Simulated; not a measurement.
Species: sulfur dioxide, SO₂, charge 0, multiplicity 1. SMILES: O=[S+][O-]
Geometry: optimised at B3LYP-D3(BJ)/def2-TZVP.

Computed values are from the program. Cores are frozen in the correlated levels unless marked. Open shells are spin-unrestricted. No spin-orbit coupling. No relativistic terms. CBS(X,Y): correlation extrapolated as X^-3; Hartree-Fock from the larger set. The bracket is a focal-point correction in the basis named.

The atomisation energy De comes out as 1079.7 kJ/mol at CCSD(T)/CBS(aug-cc-pV(T+d)Z,aug-cc-pV(Q+d)Z) and the enthalpy of formation, 298 K (by atomisation, measured atoms) comes out as -295.5 kJ/mol at CCSD(T)/CBS(aug-cc-pV(T+d)Z,aug-cc-pV(Q+d)Z). The vertical electron affinity (to the doublet; negative means unbound) is 0.84 eV at RI-MP2/CBS(aug-cc-pV(T+d)Z,aug-cc-pV(Q+d)Z)+[CCSD(T)-MP2]/aug-cc-pV(T+d)Z and the total energy is -548.0938 Eh at CCSD(T)/CBS(aug-cc-pV(T+d)Z,aug-cc-pV(Q+d)Z). The dipole moment is 1.69 D at CCSD(T)/aug-cc-pV(D+d)Z. The zero-point energy is 18.4 kJ/mol at B3LYP-D3(BJ)/def2-TZVP, harmonic. The highest harmonic wavenumber is 1376 cm⁻¹ at B3LYP-D3(BJ)/def2-TZVP. The entropy, 298 K, 1 atm comes out as 59.3 cal/(mol K), RRHO at B3LYP-D3(BJ)/def2-TZVP. The T1 diagnostic is 0.021 at CCSD/aug-cc-pV(Q+d)Z, the measured enthalpy of formation, 298 K comes out as -296.8 kJ/mol (CRC Handbook, as tabulated in the package chemicals) and the measured dipole moment is 1.63 D (NIST CCCBDB, as tabulated in the package chemicals).

The Hartree-Fock reference is unstable (checked in the largest basis), which strains HF and MP2.  The program attaches cautions to coupled-cluster runs of this state: large difference.
